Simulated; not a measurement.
**Molecular dynamics of CH6ClGe**

Input:

```yaml
crystal:
  periodic: [false, false, false]
  atoms:
    - { symbol: Cl, position_ang: [-0.250726, 0.032281, -0.146422] }
    - { symbol: Ge, position_ang: [2.022054, -0.377064, 0.908441] }
    - { symbol: C, position_ang: [-2.103218, 0.390011, -0.949856] }
    - { symbol: H, position_ang: [1.841669, -0.309404, 2.442314] }
    - { symbol: H, position_ang: [2.991445, 0.727254, 0.426792] }
    - { symbol: H, position_ang: [2.534325, -1.77311, 0.483181] }
    - { symbol: H, position_ang: [-1.892979, 0.721389, -1.970543] }
    - { symbol: H, position_ang: [-2.529762, 1.164172, -0.306019] }
    - { symbol: H, position_ang: [-2.612809, -0.575529, -0.887988] }
magnetization:
  spin_polarized: true
  initial_magnetization: 1
basis:
  gaussian: { orbitals: def2-SVP }
hamiltonian:
  xc: b3lyp
  dispersion: d4
md:
  timestep: 0.5
  n_steps: 200
  ensemble: nve
  temperature: 100.0
  initial_velocities: maxwell_boltzmann
  seed: 9748
```

Launched with:

```bash
$ dft run input.yaml --threads 2 --pin off --max-ram 3072MiB --backend cpu --events-out ev --progress --plain --runs-dir out
```

It starts at the highest image of a converged band. Of that band: A vibrational analysis at the climbing image gives one clearly imaginary mode, 369i cm⁻¹, and a faint second one (32i cm⁻¹) that may be numerical noise or a soft torsion: probably a first-order saddle point.

Output, in part (step lines, the closing report, with atoms numbered from 0):

```
md step     0: t =     0.00 fs  T =   100.0 K  F+E_penalty+E_count = -70163.91973520 eV  E_kin = 0.090482 eV  conserved = -70163.82925320 eV  (30 SCF iters)
md step     1: t =     0.50 fs  T =    98.7 K  F+E_penalty+E_count = -70163.91852645 eV  E_kin = 0.089295 eV  conserved = -70163.82923129 eV  (28 SCF iters)
md step     2: t =     1.00 fs  T =    94.7 K  F+E_penalty+E_count = -70163.91490306 eV  E_kin = 0.085725 eV  conserved = -70163.82917794 eV  (27 SCF iters)
md step     3: t =     1.50 fs  T =    89.1 K  F+E_penalty+E_count = -70163.90968968 eV  E_kin = 0.080580 eV  conserved = -70163.82910948 eV  (28 SCF iters)
md step     4: t =     2.00 fs  T =    82.8 K  F+E_penalty+E_count = -70163.90395569 eV  E_kin = 0.074912 eV  conserved = -70163.82904414 eV  (28 SCF iters)
md step     5: t =     2.50 fs  T =    77.1 K  F+E_penalty+E_count = -70163.89872742 eV  E_kin = 0.069730 eV  conserved = -70163.82899736 eV  (28 SCF iters)
md step     6: t =     3.00 fs  T =    72.7 K  F+E_penalty+E_count = -70163.89473969 eV  E_kin = 0.065760 eV  conserved = -70163.82897934 eV  (28 SCF iters)
md step     7: t =     3.50 fs  T =    69.9 K  F+E_penalty+E_count = -70163.89227545 eV  E_kin = 0.063283 eV  conserved = -70163.82899269 eV  (27 SCF iters)
[... lines left out ...]
Total energy: -70164.17862953 eV, -2578.4860056470 hartree
Atom 0 at    -0.661589    -0.014800    -0.375992 Å, force     0.002047     0.022709     0.141903 eV/Å
Atom 1 at     2.245114    -0.401232     1.022112 Å, force     0.037491     0.355085     0.045286 eV/Å
Atom 2 at    -2.247422     0.569506    -0.968972 Å, force    -0.494312     0.481961    -0.327372 eV/Å
Atom 3 at     2.099020     0.042357     2.501971 Å, force    -0.021611    -0.014365    -0.048700 eV/Å
Atom 4 at     2.895217     0.728748     0.184235 Å, force    -0.092773     0.064638     0.019742 eV/Å
Atom 5 at     3.161126    -1.616914     0.916050 Å, force     0.192988    -0.417853     0.030566 eV/Å
Atom 6 at    -2.077501     1.203823    -1.865816 Å, force    -0.086864    -0.263963     0.357561 eV/Å
Atom 7 at    -2.793872     1.158876    -0.199734 Å, force     0.439416    -0.240344    -0.168923 eV/Å
Atom 8 at    -2.856581    -0.303742    -1.237967 Å, force     0.023618     0.012132    -0.050063 eV/Å
Dipole moment:    -0.421592     0.117889    -0.157515 e Å
```

The steps, from the saved trajectory:

```csv
time (fs),T (K),potential energy less start (eV),conserved less start (meV/atom)
0.0,100,0.000,0.00
3.0,73,0.025,0.03
6.0,63,0.034,0.01
9.0,43,0.052,0.02
12.0,38,0.056,0.03
15.0,62,0.035,0.01
18.0,65,0.032,0.03
21.0,71,0.026,0.01
24.0,58,0.038,0.02
27.0,42,0.052,0.02
30.0,44,0.051,0.02
33.0,65,0.032,0.02
36.0,87,0.012,0.02
39.0,117,-0.015,0.01
42.0,120,-0.018,0.02
45.0,114,-0.012,0.02
48.0,122,-0.020,0.01
51.0,125,-0.022,0.03
54.0,159,-0.053,0.02
57.0,185,-0.077,0.02
60.0,198,-0.088,0.02
63.0,213,-0.102,0.02
66.0,226,-0.114,0.02
69.0,244,-0.130,0.03
72.0,284,-0.167,0.01
75.0,302,-0.182,0.02
78.0,318,-0.197,0.02
81.0,321,-0.200,0.01
84.0,302,-0.183,0.03
87.0,314,-0.194,0.01
90.0,327,-0.205,0.03
93.0,364,-0.239,0.01
96.0,389,-0.261,0.02
99.0,394,-0.266,0.01
```

All steps were run. The conserved energy stayed within 0.032 meV per atom of its start (net change 0.025 meV per atom), so the integration is sound. The system heated up, since it started high on the potential surface and ran downhill. A run of 0.1 ps of so small a system gives no equilibrium averages.

The step under study would form Cl1–C3 and break Cl1–Ge2. These pairs go: Cl1–C3 2.05 → 1.79 Å, Cl1–Ge2 2.54 → 3.25 Å. In the last frame they stand as after the step (other bonds may differ from the relaxed reactants and products). It ends as CH3Cl + GeH3. Pairs count as bonded within 1.25 times the sum of covalent radii (0.12 Å more for H–H).

Last frame:

```xyz
9
Properties=species:S:1:pos:R:3
Cl -0.662 -0.015 -0.376
Ge 2.245 -0.401 1.022
C -2.247 0.570 -0.969
H 2.099 0.042 2.502
H 2.895 0.729 0.184
H 3.161 -1.617 0.916
H -2.078 1.204 -1.866
H -2.794 1.159 -0.200
H -2.857 -0.304 -1.238
```

The run took 10 min on 2 threads of Arm Neoverse V2, with other jobs on the host, peak memory 0.27 GiB.
